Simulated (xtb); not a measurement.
C$_{7}$H$_{7}$, charge +1, singlet, geometry from GFN2-xTB (a state made from the parent by changing its charge); GFN0-xTB run with xtb.

xtb was given this input:
```
$ xtb coord --gfn 0 --chrg 1 --json

# file coord
$coord
      4.3339646771       0.9333568601       0.6079110615  c
      1.6204188169       0.3553814226       0.2135268256  c
      0.9386819949      -2.2434996926      -0.1081787515  c
     -1.5175500446      -2.4553571341      -0.4113632173  c
     -3.5782995582      -1.0505683324      -0.5206817949  c
     -2.8003544360       1.4913021078      -0.1870313724  c
     -0.3026547189       2.1400114681       0.1618921379  c
      4.9504074741       0.2731557350       2.4602708000  h
      5.5133449247       0.0126779269      -0.8038360709  h
      4.6474268531       2.9615124909       0.5062070408  h
      2.3569084501      -3.6996472253      -0.0733997028  h
     -5.5185212058      -1.5776221326      -0.8012157199  h
     -4.2856531863       2.8933189080      -0.2273732835  h
      0.1708460193       4.1128440249       0.4028976978  h
$end
```

### Question
Write the output that xtb gives for this input, abridged.

### Answer

```
   ID    Z sym.   atoms
    1    6 c      1-7
    2    1 h      8-14

           -------------------------------------------------
          |                Calculation Setup                |
           -------------------------------------------------

           -------------------------------------------------
          |                 G F N 0 - x T B                 |
           -------------------------------------------------

          ...................................................
          :                      SETUP                      :
          :.................................................:
          :  # basis functions                  42          :
          :  # atomic orbitals                  42          :
          :  # shells                           28          :
          :  # electrons                        34          :
          :  electronic temp.          300.0000000     K    :
          :  accuracy                    1.0000000          :
          :  -> integral cutoff          0.2500000E+02      :
          :  -> integral neglect         0.1000000E-07      :
          ...................................................

         :::::::::::::::::::::::::::::::::::::::::::::::::::::
         ::                     SUMMARY                     ::
         :::::::::::::::::::::::::::::::::::::::::::::::::::::
         :: total energy             -16.859080321564 Eh    ::
         :: gradient norm              0.027574756721 Eh/a0 ::
         :: HOMO-LUMO gap              2.352995539370 eV    ::
         ::.................................................::
         :: H0 energy                -18.574029962680 Eh    ::
         :: repulsion energy           0.378273031130 Eh    ::
         :: electrostat energy         1.340827514044 Eh    ::
         :: -> Gsolv                   0.000000000000 Eh    ::
         ::    -> Gsasa                0.000000000000 Eh    ::
         ::    -> Gshift               0.000000000000 Eh    ::
         :: dispersion energy         -0.004150904058 Eh    ::
         :: short-range corr.          0.000000000000 Eh    ::
         :: add. restraining           0.000000000000 Eh    ::
         :: total charge               1.000000000000 e     ::
         :::::::::::::::::::::::::::::::::::::::::::::::::::::

           -------------------------------------------------
          |                Property Printout                |
           -------------------------------------------------

    * Orbital Energies and Occupations

         #    Occupation            Energy/Eh            Energy/eV
      -------------------------------------------------------------
         1        2.0000           -0.6522144             -17.7477
       ...           ...                  ...                  ...
         5        2.0000           -0.6013403             -16.3633
         6        2.0000           -0.5889381             -16.0258
         7        2.0000           -0.5728631             -15.5884
         8        2.0000           -0.5438890             -14.8000
         9        2.0000           -0.5370052             -14.6127
        10        2.0000           -0.5335079             -14.5175
        11        2.0000           -0.5266357             -14.3305
        12        2.0000           -0.5031803             -13.6922
        13        2.0000           -0.4986582             -13.5692
        14        2.0000           -0.4946407             -13.4599
        15        2.0000           -0.4761454             -12.9566
        16        2.0000           -0.4397625             -11.9665
        17        2.0000           -0.4284344             -11.6583 (HOMO)
        18                         -0.3419634              -9.3053 (LUMO)
        19                         -0.2772899              -7.5454
        20                         -0.2488063              -6.7704
        21                         -0.1468074              -3.9948
        22                         -0.1323849              -3.6024
        23                         -0.1236407              -3.3644
        24                         -0.1181787              -3.2158
        25                         -0.1117119              -3.0398
        26                         -0.1070792              -2.9138
        27                         -0.0882506              -2.4014
        28                         -0.0759415              -2.0665
       ...                                ...                  ...
        42                          0.7133147              19.4103
      -------------------------------------------------------------
                  HL-Gap            0.0864710 Eh            2.3530 eV
             Fermi-level            0.0000000 Eh            0.0000 eV

     #   Z          covCN         q      C6AA      α(0)
     1   6 c        3.758    -0.425    33.478     8.348
     2   6 c        3.037     0.138    26.301     8.386
     3   6 c        2.910    -0.083    31.689     9.202
     4   6 c        2.194     0.082    29.182     8.727
     5   6 c        2.901    -0.050    30.827     9.075
     6   6 c        3.040    -0.027    30.141     8.977
     7   6 c        2.913    -0.097    32.087     9.259
     8   1 h        0.924     0.234     0.941     1.517
     9   1 h        0.925     0.232     0.950     1.524
    10   1 h        0.925     0.229     0.963     1.534
    11   1 h        0.926     0.193     1.136     1.667
    12   1 h        0.926     0.204     1.077     1.622
    13   1 h        0.926     0.186     1.172     1.693
    14   1 h        0.926     0.184     1.181     1.700

 Mol. C6AA /au·bohr⁶  :       2099.850256
 Mol. C8AA /au·bohr⁸  :      54178.480440
 Mol. α(0) /au        :         73.231953

Wiberg/Mayer (AO) data.
largest (>0.10) Wiberg bond orders for each atom

 ---------------------------------------------------------------------------
     #   Z sym  total        # sym  WBO       # sym  WBO       # sym  WBO
 ---------------------------------------------------------------------------
     1   6 c    3.977 --     2 c    1.016    10 h    0.974     9 h    0.970
                             8 h    0.965
     2   6 c    3.955 --     7 c    1.434     3 c    1.251     1 c    1.016
                             5 c    0.135     4 c    0.101
     3   6 c    3.982 --     4 c    1.589     2 c    1.251    11 h    0.953
                             6 c    0.133
     4   6 c    3.521 --     3 c    1.589     5 c    1.554     6 c    0.104
                             2 c    0.101
     5   6 c    3.982 --     4 c    1.554     6 c    1.289    12 h    0.959
                             2 c    0.135
     6   6 c    3.974 --     7 c    1.464     5 c    1.289    13 h    0.961
                             3 c    0.133     4 c    0.104
     7   6 c    3.986 --     6 c    1.464     2 c    1.434    14 h    0.962
     8   1 h    0.987 --     1 c    0.965
     9   1 h    0.983 --     1 c    0.970
    10   1 h    0.979 --     1 c    0.974
    11   1 h    0.981 --     3 c    0.953
    12   1 h    0.984 --     5 c    0.959
    13   1 h    0.985 --     6 c    0.961
    14   1 h    0.982 --     7 c    0.962
 ---------------------------------------------------------------------------

Topologies differ in total number of bonds
Writing topology from bond orders to xtbtopo.mol

 dipole moment from electron density (au)
     X       Y       Z
  -0.9949  -1.5848  -0.2592  total (Debye):    4.802

           -------------------------------------------------
          | TOTAL ENERGY              -16.859080321564 Eh   |
          | GRADIENT NORM               0.027574756721 Eh/α |
          | HOMO-LUMO GAP               2.352995539370 eV   |
           -------------------------------------------------

normal termination of xtb
```
